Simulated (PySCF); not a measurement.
C2H9NSi3.
Bonds: N1–C2 (triple), C2–C3, C3–Si4, C3–Si5, C3–Si6. Hydrogens: H7, H8, H9 on Si4; H10, H11, H12 on Si5; H13, H14, H15 on Si6.

Method: core-valence-separated Tamm–Dancoff BHandHLYP/aug-pcX-1 (pcseg-1 on H, def2-SVPD on Si) in PySCF, non-relativistic, gas phase, PBE0-D3(BJ)/def2-SVP geometry.

Computed carbon K-edge spectrum, Gaussian lines of 0.3 eV full width, highest printed point 100; it ends one width below the last computed root. The energies are unshifted.

(photon energy (eV), absorption): (284.0, 4), (284.1, 20), (284.2, 61), (284.3, 100), (284.4, 89), (284.5, 42), (284.6, 11), (284.7, 2), (284.8, 0), (284.9, 0), (285.0, 0), (285.1, 0), (285.2, 0), (285.3, 0), (285.4, 0), (285.5, 0), (285.6, 0), (285.7, 1), (285.8, 2), (285.9, 3), (286.0, 6), (286.1, 13), (286.2, 17), (286.3, 12), (286.4, 5), (286.5, 2), (286.6, 7), (286.7, 20), (286.8, 30), (286.9, 27), (287.0, 19), (287.1, 17), (287.2, 15), (287.3, 11), (287.4, 9)

Question: Where are the maxima, and which lines make them up?

Answer: 3 maxima:
- 284.3 eV: C2 (nitrile carbon), 284.33 eV, f = 0.124, sum of 2, 1s→π*, 100 % of the height at the exact maximum
- 286.2 eV: C3 (sp3 carbon bound to silicon), 286.20 eV, f = 0.020, sum of 2, 99 % of the height at the exact maximum
- 286.8 eV: C3 (sp3 carbon bound to silicon), 286.82 eV, f = 0.035, sum of 2, 97 % of the height at the exact maximum

Further lines of some strength in the range: C3, 287.14 eV, f = 0.018.

Roots within 0.03 eV on the same or equivalent atoms count as one line; shares under 12 % aren't listed.

Vibrational structure and lifetime widths aren't in the curve. The ionisation threshold wasn't computed; near and above it a finite basis only mimics Rydberg series and continuum.

Cost: about 50 s of CPU time on one thread; the machine was shared, so the figure is rough.
